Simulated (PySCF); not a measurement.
# A parent and its derivatives

Method: TDDFT PBE0/def2-SVPD, vertical, gas phase, core orbitals frozen in the response in PySCF 2.14.0, density-fitted response routines. Geometries: GFN2-xTB; one conformer of each isolated species. Triplets are in the Tamm–Dancoff approximation. 'Strongest' means the level of largest summed f among the lowest 8 singlets; it needn't be the same kind of state in each.

Parent: `CSC1=C(F)C1`, with lowest singlet excitation energy 5.10 eV, LUMO energy 0.22 eV, mean static polarisability 68.9 au, oscillator strength of the strongest level 0.22. Its spectrum: 5.10 eV (f 0.000); 5.32 eV (f 0.002); 6.03 eV (f 0.222); 6.30 eV (f 0.007); 6.54 eV (f 0.010).

How do these changes move the values? H on C replaced by OCH3 (`COCSC1=C(F)C1`); H on C replaced by F (`FCSC1=C(F)C1`); H on C replaced by COCH3 (`CC(=O)CSC1=C(F)C1`); H on C replaced by COOH (`O=C(O)CSC1=C(F)C1`).

```
                  change             SMILES  Δ S1 (eV)  Δ LUMO (eV)  Δ α (au)  Δ f (strongest)
 H on C replaced by OCH3      COCSC1=C(F)C1      +0.04        -0.04     +17.5            -0.04
    H on C replaced by F       FCSC1=C(F)C1      +0.03        -0.32      +0.8            -0.06
H on C replaced by COCH3  CC(=O)CSC1=C(F)C1      -1.01        -1.25     +24.1            -0.04
 H on C replaced by COOH  O=C(O)CSC1=C(F)C1      -0.84        -1.17     +17.4            -0.17
```

S1 falls most with H on C replaced by COCH3 (-1.01 eV), and it rises most with H on C replaced by OCH3 (+0.04 eV). S1 is simply the lowest singlet of each species and needn't be the same kind of state throughout. Over these 4 changes the shifts of S1 and of the HOMO–LUMO gap correlate with r = 1.00.

Lowest levels of each derivative:
- `COCSC1=C(F)C1`: 5.15 eV (f 0.005); 5.52 eV (f 0.007); 6.00 eV (f 0.182)
- `FCSC1=C(F)C1`: 5.13 eV (f 0.004); 5.73 eV (f 0.031); 6.12 eV (f 0.157)
- `CC(=O)CSC1=C(F)C1`: 4.09 eV (f 0.002); 4.64 eV (f 0.000); 5.23 eV (f 0.003)
- `O=C(O)CSC1=C(F)C1`: 4.26 eV (f 0.024); 5.36 eV (f 0.011); 5.59 eV (f 0.001)

Run times: 5 timed runs behind this (TDDFT PBE0/def2-SVPD; inputs of 11 to 16 atoms) took 23 to 85 s of wall time each (median 50 s), on one thread of Arm Neoverse N1 or Arm Neoverse V2. The hosts were shared with other jobs, which can slow a run.
